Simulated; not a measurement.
Values are calculated unless marked as measured or tabulated.
Md, 101 electrons, occupied as [Rn] 5f13 6d0.5 7s1.5 (fractional occupations, a model configuration). Level of theory: non-relativistic Kohn-Sham, PBE, spin-unpolarised, spherical densities, point nucleus; relativity is left out, which matters for an element this heavy (a radial shooting solver on a logarithmic mesh with Libxc functionals).

Radial electron density D(r) = 4 pi r^2 rho(r):

```
   r/bohr * D(r) (the largest magnitude, 190, reaches the edge; | marks zero)
  0.00218 |       *
 0.002559 |          *
 0.003027 |            *
 0.003552 |                *
 0.004202 |                    *
 0.004931 |                       *
 0.005833 |                            *
 0.006845 |                               *
 0.008097 |                                  *
 0.009502 |                                    *
  0.01124 |                                     *
  0.01319 |                                     *
   0.0156 |                                   *
  0.01846 |                                   *
  0.02166 |                                   *
  0.02562 |                                      *
  0.03007 |                                           *
  0.03557 |                                                  *
  0.04174 |                                                      *
  0.04938 |                                                      *
  0.05795 |                                                   *
  0.06855 |                                                *
  0.08044 |                                               *
  0.09516 |                                                   *
   0.1117 |                                                      *
   0.1321 |                                                   *
    0.155 |                                            *
   0.1834 |                                      *
   0.2152 |                                      *
   0.2546 |                                         *
   0.2987 |                                       *
   0.3534 |                            *
   0.4147 |                  *
   0.4906 |              *
   0.5803 |               *
    0.681 |              *
   0.8056 |           *
   0.9453 |        *
    1.118 |     *
    1.312 |   *
    1.552 |  *
    1.822 | *
    2.155 |*
    2.529 |*
    2.992 *
    3.511 *
    4.153 *
    4.873 *
    5.765 *
    6.765 *
    8.003 *
    9.391 *
    11.11 *
    13.04 *
    15.42 *
```

D(r) has 5 maxima, at r = 0.0112, 0.0463, 0.114, 0.263, 0.624 bohr, and minima at 0.0189, 0.0749, 0.195, 0.498 bohr, inside which lie 1.90, 11.37, 31.28, 61.94 electrons.

Time and hardware: the run behind this needed 0.16 s of wall time on one thread (processor not recorded).
